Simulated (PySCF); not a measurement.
Isomers of C6H12N2, mass 112.100 u with the commonest isotopes. Level of theory: PBE0/pcSseg-1 in PySCF (dipole) on a GFN2-xTB geometry, gas phase. One conformer each, none proved a minimum here; rigid rotors.

**Question.** Order these by rotational constant B, largest first.
A. `[CH2:1]=[CH:2][N:3]1[NH:4][CH2:5][CH2:6][C@@H:7]1[CH3:8]` with C1–C2–N3–N4 20°, C2–N3–N4–C5 89°, N3–N4–C5–C6 38°, N4–C5–C6–C7 -16°, C5–C6–C7–C8 107°
B. `[CH2:1]=[N:2]/[N:3]=[C:4](\[CH3:5])[CH:6]([CH3:7])[CH3:8]` with C1–N2–N3–C4 -101°, N3–C4–C6–C7 -128°
C. `[CH2:1]=[CH:2][CH2:3][NH:4][N:5]=[C:6]([CH3:7])[CH3:8]` with C1–C2–C3–N4 131°, C2–C3–N4–N5 157°, C3–N4–N5–C6 159°
D. `[CH2:1]=[CH:2][CH2:3][N:4]([CH:5]=[CH2:6])[NH:7][CH3:8]` with C1–C2–C3–N4 125°, C2–C3–N4–C5 -67°, C3–N4–C5–C6 161°, C3–N4–N7–C8 118°
E. `[CH3:1][CH2:2]/[CH:3]=[N:4]/[NH:5][CH:6]1[CH2:7][CH2:8]1` with C1–C2–C3–N4 -1°, C3–N4–N5–C6 -18°, N4–N5–C6–C7 93°
F. `[NH2:1][C@@H:2]1[C@H:3]2[CH2:4][CH2:5][C@@H:6]([NH2:7])[C@@H:8]12` with H–N1–C2–C3 154° and 35°, C5–C6–N7–H 176° and -65°, N1–C2–C3–C4 152°, C2–C3–C4–C5 49°, C3–C4–C5–C6 26°, C4–C5–C6–N7 -145°
G. `[CH:1]#[C:2][C@@H:3]([CH3:4])[C@H:5]([NH2:6])[CH2:7][NH2:8]` with C2–C3–C5–N6 71°, C3–C5–N6–H -58° and -174°, C3–C5–C7–N8 177°, C5–C7–N8–H -176° and 65°

**Answer.** F (1887 MHz), A (1760 MHz), G (1395 MHz), D (1329 MHz), B (1097 MHz), E (896.8 MHz), C (785.6 MHz).

**Question.** Order these by dipole moment, smallest first.
A. `[CH2:1]=[CH:2][CH2:3][N:4]([CH:5]=[CH2:6])[NH:7][CH3:8]` with C1–C2–C3–N4 125°, C2–C3–N4–C5 -67°, C3–N4–C5–C6 161°, C3–N4–N7–C8 118°
B. `[NH2:1][C@@H:2]1[C@H:3]2[CH2:4][CH2:5][C@@H:6]([NH2:7])[C@@H:8]12` with H–N1–C2–C3 154° and 35°, C5–C6–N7–H 176° and -65°, N1–C2–C3–C4 152°, C2–C3–C4–C5 49°, C3–C4–C5–C6 26°, C4–C5–C6–N7 -145°
C. `[CH2:1]=[CH:2][CH2:3][NH:4][N:5]=[C:6]([CH3:7])[CH3:8]` with C1–C2–C3–N4 131°, C2–C3–N4–N5 157°, C3–N4–N5–C6 159°
D. `[CH2:1]=[N:2]/[N:3]=[C:4](\[CH3:5])[CH:6]([CH3:7])[CH3:8]` with C1–N2–N3–C4 -101°, N3–C4–C6–C7 -128°

**Answer.** A (0.44 D), C (1.79 D), D (2.02 D), B (2.39 D).

**Question.** Order these by rotational constant C, largest first.
A. `[NH2:1][C@@H:2]1[C@H:3]2[CH2:4][CH2:5][C@@H:6]([NH2:7])[C@@H:8]12` with H–N1–C2–C3 154° and 35°, C5–C6–N7–H 176° and -65°, N1–C2–C3–C4 152°, C2–C3–C4–C5 49°, C3–C4–C5–C6 26°, C4–C5–C6–N7 -145°
B. `[CH2:1]=[CH:2][CH2:3][NH:4][N:5]=[C:6]([CH3:7])[CH3:8]` with C1–C2–C3–N4 131°, C2–C3–N4–N5 157°, C3–N4–N5–C6 159°
C. `[CH3:1][CH2:2]/[CH:3]=[N:4]/[NH:5][CH:6]1[CH2:7][CH2:8]1` with C1–C2–C3–N4 -1°, C3–N4–N5–C6 -18°, N4–N5–C6–C7 93°
D. `[CH2:1]=[CH:2][N:3]1[NH:4][CH2:5][CH2:6][C@@H:7]1[CH3:8]` with C1–C2–N3–N4 20°, C2–N3–N4–C5 89°, N3–N4–C5–C6 38°, N4–C5–C6–C7 -16°, C5–C6–C7–C8 107°
E. `[CH:1]#[C:2][C@@H:3]([CH3:4])[C@H:5]([NH2:6])[CH2:7][NH2:8]` with C2–C3–C5–N6 71°, C3–C5–N6–H -58° and -174°, C3–C5–C7–N8 177°, C5–C7–N8–H -176° and 65°
F. `[CH2:1]=[N:2]/[N:3]=[C:4](\[CH3:5])[CH:6]([CH3:7])[CH3:8]` with C1–N2–N3–C4 -101°, N3–C4–C6–C7 -128°
G. `[CH2:1]=[CH:2][CH2:3][N:4]([CH:5]=[CH2:6])[NH:7][CH3:8]` with C1–C2–C3–N4 125°, C2–C3–N4–C5 -67°, C3–N4–C5–C6 161°, C3–N4–N7–C8 118°

**Answer.** D (1416 MHz), A (1355 MHz), E (1267 MHz), F (1064 MHz), G (1038 MHz), C (829.6 MHz), B (725.3 MHz).

```tsv
SMILES	point group	Ia (u·Å²)	Ib (u·Å²)	Ic (u·Å²)	κ	μa (D)	μb (D)	μc (D)
C=CCNN=C(C)C	C1	79.13	643.34	696.80	-0.98	0.20	1.63	0.72
C=CCN(C=C)NC	C1	160.27	380.23	487.01	-0.72	0.02	0.43	0.10
CC/C=N/NC1CC1	C1	75.19	563.56	609.17	-0.98	1.49	0.66	0.81
C=N/N=C(\C)C(C)C	C1	124.36	460.78	475.12	-0.98	0.82	1.84	0.01
N[C@@H]1[C@H]2CC[C@@H](N)[C@@H]12	C1	167.20	267.82	372.84	-0.36	1.28	0.82	1.84
C=CN1NCC[C@@H]1C	C1	153.72	287.11	356.92	-0.63	0.77	0.77	1.31
C#C[C@@H](C)[C@H](N)CN	C1	188.74	362.28	398.73	-0.82	0.75	0.96	2.00
```

Cost: 7 timed runs behind this (PBE0/pcSseg-1 NMR shielding; inputs of 20 atoms) needed 25 to 92 s of wall time each (median 33 s), on one thread of Arm Neoverse V1 or Arm Neoverse V2 (where recorded). Some hosts were shared with other jobs, which can slow a run.
